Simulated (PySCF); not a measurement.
Species: C4H10BNO.
Structure used (PBE0-D3(BJ)/def2-SVP), in Å, numbered top down from 1:
```
atom  x, y, z in Å
C1    -1.706   -1.157    1.505
C2    -1.228   -0.224    0.677
C3    -1.944    1.054    0.371
C4     0.082   -0.422   -0.033
O5     0.894    0.715    0.114
B6     2.151    0.772   -0.419
N7     2.730   -0.280   -1.148
H8    -1.143   -2.070    1.722
H9    -2.679   -1.044    1.992
H10   -1.314    1.912    0.652
H11   -2.136    1.148   -0.711
H12   -2.901    1.122    0.904
H13   -0.120   -0.600   -1.110
H14    0.586   -1.324    0.360
H15    2.774    1.793   -0.240
H16    3.664   -0.206   -1.523
H17    2.284   -1.167   -1.338
```

The closed-shell ground state was solved at several levels (PySCF, density fitting, gas phase, non-relativistic).

```json
{"level": "PBE0/pcSseg-1", "basis functions": "169", "HOMO (eV)": "-7.25", "LUMO (eV)": "0.33", "gap (eV)": "7.58", "dipole (D)": "2.41"}
{"level": "B3LYP/pcJ-1", "basis functions": "289", "HOMO (eV)": "-7.01", "LUMO (eV)": "0.11", "gap (eV)": "7.12", "dipole (D)": "2.43"}
{"level": "B3LYP/def2-SVPD", "basis functions": "223", "HOMO (eV)": "-7.07", "LUMO (eV)": "-0.07", "gap (eV)": "7.00", "dipole (D)": "2.23"}
```

Q: Estimate the row for HF/pcSseg-1, a basis of 169 functions; the other rows only guide the guess.

A: HOMO -9.64 eV, LUMO 4.06 eV, gap 13.70 eV, dipole 2.42 D.

Q: Over all these levels, which gives the widest orbital gap and which the narrowest?

A: HF/pcSseg-1 (Hartree–Fock, all exact exchange) has the widest, 13.70 eV, and B3LYP/def2-SVPD (global hybrid, 20 % exact exchange) the narrowest, 7.00 eV. Functional and basis both differ between the two, so the spread mixes both effects. The HOMO need not be the same orbital at Hartree–Fock and at DFT levels.

Q: How far do the dipole and the HOMO energy spread over the levels?

A: The dipole runs from 2.23 to 2.43 D (mean 2.37 D) and the HOMO from -9.64 to -7.01 eV.

One conformer stands for the species.

Wall times with 17 atoms in the input: HF/pcSseg-1 NMR shielding, 11 s; PBE0/pcSseg-1 NMR shielding, 28 s; B3LYP/pcJ-1 indirect spin-spin coupling, 81 s; TDDFT B3LYP/def2-SVPD, 2.7 min. They ran on one thread of Intel Xeon Platinum 8259CL. The times give a sense of scale, and aren't a controlled comparison. The hosts were shared with other jobs.
